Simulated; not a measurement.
Values are calculated unless marked as measured or tabulated.
All-electron atom: Es3+ in [Rn] 5f8 7p2 (not the ground configuration). Code: a radial shooting solver on a logarithmic mesh with Libxc functionals. Model: scalar-relativistic Kohn-Sham, exchange-only PBE, spin-polarised, spherical densities, finite nucleus; open shells are filled with parallel spins first (spin-orbit coupling, left out, can overturn this in heavy ions); Fermi nuclear charge, rms radius 5.85 fm (estimated from 0.836 A^(1/3) + 0.57 fm).

Unscreened Slater integrals over Kohn-Sham orbitals (cm^-1). They are taken over the spin-up orbitals.

| integral | value |
|---|---|
| F0(7p,7p) | 57942 |
| F2(7p,7p) | 32505 |
| F0(7p,5f) | 74046 |
| F2(7p,5f) | 14483 |
| G2(7p,5f) | 3746.7 |
| G4(7p,5f) | 3433.5 |
| F0(7p,6p) | 71222 |
| F2(7p,6p) | 20718 |
| G0(7p,6p) | 3688.9 |
| G2(7p,6p) | 5267.9 |
| F0(7p,6s) | 72837 |
| G1(7p,6s) | 6781.7 |
| F0(5f,5f) | 195120 |
| F2(5f,5f) | 98571 |
| F4(5f,5f) | 64961 |
| F6(5f,5f) | 47919 |
| F0(5f,6p) | 150930 |
| F2(5f,6p) | 65812 |
| G2(5f,6p) | 39287 |
| G4(5f,6p) | 29902 |
| F0(5f,6s) | 172950 |
| G3(5f,6s) | 51863 |
| F0(6p,6p) | 132110 |
| F2(6p,6p) | 72610 |
| F0(6p,6s) | 143610 |
| G1(6p,6s) | 88990 |
| F0(6s,6s) | 160540 |

Derived for the open shells (J is the average intra-shell exchange parameter used in DFT+U). 5f: F4/F2 = 0.659, F6/F2 = 0.486, J = (286 F2 + 195 F4 + 250 F6)/6435 = 8211 cm^-1. 7p: J = F2/5 = 6501 cm^-1.

Timing: the run behind this needed 0.31 s of wall time on one thread (processor not recorded).
